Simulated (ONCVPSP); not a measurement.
# How hard is this Ac (Z = 89) ONCV potential?

```json
{"Element": "Ac (Z = 89)", "Generator": "ONCVPSP 4.0.1", "Type": "optimised norm-conserving Vanderbilt (ONCV)", "Functional": "PBEsol", "Relativity": "non-relativistic", "Frozen core": "[Xe] 4f14 5d10", "Valence charge": "11", "Reference configuration": "6s2 6p6 6d1 7s0.5 (charge +1.5)", "Partial waves": "6s+7s: rc 3.15 bohr, ncon 5, nbas 8, qcut 3.6 1/bohr, 2 projectors; 6p: rc 2.40 bohr, ncon 5, nbas 10, qcut 3.5 1/bohr, 1 projector; 6d: rc 2.85 bohr, ncon 4, nbas 9, qcut 4 1/bohr, 2 projectors, debl 3.3 Ha; f scattering state at 0.09 Ha: rc 3.40 bohr, ncon 4, nbas 9, qcut 3.7 1/bohr, 1 projector", "Local potential": "polynomial inside 2.15 bohr (lpopt 5, dvloc0 0 Ha)", "Core correction": "none"}
```

In the f channel the program set the typed energies aside and used -0.510 Ha.

For each optimised wave give the share of its norm inside rc, the residual kinetic energy above qcut (Ha) and the cutoffs (Ha) for errors of 10, 1, 0.1 and 0.01 mHa per electron.

```tsv
wave	norm inside rc	residual KE	10 mHa	1 mHa	0.1 mHa	0.01 mHa
6s	0.979	1.6e-04	3.6	5.3	8.3	16.5
7s	0.175	2.0e-04	3.3	5.3	7.9	18.4
6p	0.750	3.9e-03	3.1	21.6	55.1	61.6
6d	0.554	7.5e-06	3.1	4.1	5.2	7.2
d projector 2	0.168	1.5e-03	5.7	8.6	32.6	47.5
f projector 1	0.978	7.6e-03	7.1	25.0	31.2	45.8
```

The occupied waves need 22 Ha and 55 Ha for 1 and 0.1 mHa. Note: no bound ghost flagged; GHOST(+) flagged for s at 28.1 eV.

Timing: the ONCVPSP run behind this took 4.6 s of wall time on one thread (processor not recorded).
